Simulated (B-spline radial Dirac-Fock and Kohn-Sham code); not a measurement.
**Auger decay of the M5 hole in Fr³⁺**

System: Fr³⁺ in the configuration [Xe] 4f14 5d10 6s2 6p4.

Method: independent-particle radiative and Coulomb Auger rates from relativistic LDA hole-state orbitals, with Dirac-Fock energies. Computed with an atomic code on a B-spline grid. Kinetic energies are configuration averages from the vacuum level; the two-hole energies are estimated from single-hole states.

```
transition  kinetic energy (eV)  width (meV)  share (%)
   M5-N1N5               1195.0          105        3.4
   M5-N2N5               1341.1          108        3.5
   M5-N3N5               1513.3          159        5.2
   M5-N4N5               1748.0          226        7.4
   M5-N5N5               1780.1          251        8.2
   M5-N4N7               2068.6          131        4.3
   M5-N5N6               2092.9          204        6.7
   M5-N5N7               2102.5          329       10.7
   M5-N6N7               2413.0          554       18.1
   M5-N7N7               2421.3          379       12.4
```

The listed channels hold 80 % of the non-radiative rate. Summed by principal shells, of 3.06 eV in all: MNN 86.5 %, MNO 12.3 %, MOO 0.6 %, MNP 0.5 %.
